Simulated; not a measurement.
The numbers below are computed, except where a source is named.
Bk III, configuration [Hg] 5f9 6p5.75 6f0.25 (fractional occupations, a model configuration). Level of theory: non-relativistic Kohn-Sham, LDA (Slater exchange, Perdew-Wang correlation), spin-unpolarised, spherical densities, point nucleus; relativity is left out, which matters for an element this heavy (a radial shooting solver on a logarithmic mesh with Libxc functionals).

Normalised radial functions P(r) = r R(r), r in bohr:

```
   r/bohr * 5s, o 5d, + 6s (the largest magnitude, 1.41, reaches the edge; | marks zero, & curves that meet)
 0.002358                             o+ *
 0.003299                             o + *
 0.004654                             o +  *
 0.006512                             o +  *
 0.009113                             o +  *
  0.01275                             o + *
  0.01799                             +&
  0.02517                          * +| o
  0.03522                      *   +  |   o
  0.04929                     *    +  |      o
  0.06952                            &|         o
  0.09729                             |   +    *o
   0.1361                             |  o+      *
   0.1905                    o     *+ |
   0.2687            *  o      +      |
    0.376                         *o  +
   0.5262                             |        +       o    *
   0.7363                             |    +                   o *
    1.039                 +           |            *   o
    1.453           +                 |  *  o
    2.034                 +           *o
    2.846                         +   &
    4.015                            +&
    5.618                             &
    7.861                             &
       11                             &
    15.52                             &
    21.71                             &
```

5s: eigenvalue -295.95 eV, 4 radial nodes at r = 0.0198, 0.0730, 0.180, 0.397 bohr, <r> = 0.694 bohr, 90 % of the charge inside 0.977 bohr. 5d: eigenvalue -140.59 eV, 2 radial nodes at r = 0.149, 0.396 bohr, <r> = 0.791 bohr, 90 % of the charge inside 1.15 bohr. 6s: eigenvalue -51.909 eV, 5 radial nodes at r = 0.0197, 0.0728, 0.178, 0.381, 0.814 bohr, <r> = 1.57 bohr, 90 % of the charge inside 2.24 bohr.

The calculation behind this took 0.19 s on one thread (processor not recorded).
